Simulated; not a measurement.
Results of a calculation; reference values are marked as such.
Ti III, 20 electrons, occupied as [Ne] 3s2 3p5.75 3d2 4d0.25 (fractional occupations, a model configuration).

Level of theory: scalar-relativistic Kohn-Sham, HCTH/407, spin-polarised, spherical densities, finite nucleus; open shells are filled with parallel spins first; Fermi nuclear charge, rms radius 3.5921 fm (a radial shooting solver on a logarithmic mesh with Libxc functionals).

Energy parts (Ry):
total: -1705.68220
kinetic: 1719.64179
electron-nucleus: -4028.20230
Hartree: 686.94869
exchange-correlation: -84.07038

Orbitals (lengths in bohr, moments of r in powers of bohr; <r^-3> diverges for s and p1/2):
| orbital | occ. | eigenvalue (Ry) | <r^2> | <r^4> | <r^-3> |
|---|---|---|---|---|---|
| 1s up | 1 | -359.1137 | 0.006523 | 0.0001095 | - |
| 1s down | 1 | -359.1072 | 0.006522 | 0.0001095 | - |
| 2s up | 1 | -41.00276 | 0.1247 | 0.02741 | - |
| 2s down | 1 | -40.94456 | 0.1243 | 0.02719 | - |
| 2p up | 3 | -34.23792 | 0.1034 | 0.02204 | 265.2 |
| 2p down | 3 | -34.18870 | 0.1030 | 0.02183 | 265.8 |
| 3s up | 1 | -6.09700 | 1.151 | 2.121 | - |
| 3s down | 1 | -5.89088 | 1.161 | 2.184 | - |
| 3p up | 3 | -4.33899 | 1.339 | 3.066 | 30.97 |
| 3p down | 2.75 | -4.13871 | 1.371 | 3.283 | 30.39 |
| 3d up | 2 | -1.70075 | 2.212 | 10.88 | 2.383 |
| 4d up | 0.25 | -0.56734 | 30.47 | 1392 | 0.1860 |

The highest occupied level is 4d up at -7.719 eV. The electron density at the nucleus is 8509 e/bohr^3 (large components only). Summed over all electrons, <r^2> = 23.02 bohr^2, which gives a Langevin (diamagnetic) susceptibility term of -18.2 x 10^-6 cm^3/mol. The density falls to 0.001 e/bohr^3 at r = 3.11 bohr. The spin density at the nucleus is -0.4830 e/bohr^3 (1s -0.1269, 2s -0.8852, 3s 0.5291). Spin moment in Bohr magnetons: 2.5.

Empty levels of this run are not shown, since the potential may be unsettled where no density lies.

Time and hardware: the run behind this took 0.38 s on one thread (processor not recorded).
